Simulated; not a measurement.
Values are calculated unless marked as measured or tabulated.
Fractional charge and spin in the 6p shell of nobelium: the spin-up occupation runs from 2 to 3 and the spin-down occupation from 2 to 3; the fullest corner is No2+, [Hg] 5f14 6p(up 3, down 3). Code: a radial shooting solver on a logarithmic mesh with Libxc functionals. Model: scalar-relativistic Kohn-Sham, BLYP, spin-polarised, spherical densities, finite nucleus; Fermi nuclear charge, rms radius of each element as measured or else 0.836 A^(1/3) + 0.57 fm. Energy (eV) minus the two flat planes that join the four corners (they meet along the diagonal where the two added fractions sum to one electron); zero is where a piecewise linear energy would lie.

down \ up,2,2.5,3
2,0.000,-1.668,0.000
2.5,-1.668,0.178,-1.582
3,0.000,-1.582,0.000

Corners above the fullest one (they belong to No3+ and the next ion): (up 3, down 2) 46.842 eV, (up 2, down 3) 46.842 eV, (up 2, down 2) 107.40 eV. With half an added electron in each spin the energy lies 0.178 eV from the planes, and with half an added electron in spin up alone -1.668 eV. The planes are only a guide here: the flat-plane condition holds for ground states with one frontier orbital, while this shell lies below other occupied shells, so the corners above the fullest one are inner-hole states and not the ground states of those ions.

Run times: 6 timed runs behind this took 0.46 to 5.9 s of wall time each (median 0.47 s), on one thread (processor not recorded).
